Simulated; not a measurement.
Reaction (ligand exchange at the Si–Cl bond): `CO[Si](F)(Cl)Cl` + CH₃NH₂ → `CN[Si](F)(Cl)OC` + HCl

Isolated molecules relaxed with PBE0-D4/def2-TZVP; ΔE leaves out vibrations. CBS: MP2 limit from def2 TZ/QZ plus the TZ coupled-cluster correction, frozen cores. This one scheme is used for every species. DFT in def2-TZVPP. B3LYP here is the variant with VWN-RPA as its local correlation; programs differ in this. One conformer a species, not always the lowest.

| level | ΔE (kJ/mol) |
| --- | --- |
| PBE-D4 | 25.7 |
| ωB97X-V | 22.4 |
| B3LYP | 26.2 |
| CCSD/CBS(def2) | 21.2 |

What does CCSD(T)/CBS give? (Estimate.)

Computed: +21.4 kJ/mol. The listed levels differ from it by 4.3, 1.0, 4.8, -0.2 kJ/mol.

Largest T1 diagnostic among the species: 0.010.

The D4 term adds −6.1 kJ/mol with B3LYP and −3.9 kJ/mol with PBE0; it sums over pairs of atoms, weighted by their polarisabilities, and B3LYP, whose exchange is more repulsive, gets the larger term. In def2-TZVPP, CCSD(T) changes the Hartree–Fock value by −6.9 kJ/mol (the triples alone add +0.2 kJ/mol) and MP2 changes it by −3.4 kJ/mol.

CCSD(T)/CBS has its own doubt, a few kJ/mol and more with outer-core shells, so smaller differences from it don't rank the levels.

Wall-clock times of runs on species here: PBE0-D4/def2-TZVP vibrational analysis (3 runs), 1.5 s to 1.7 min each. They ran on 2 to 4 threads (processor not recorded). Development build of the program.
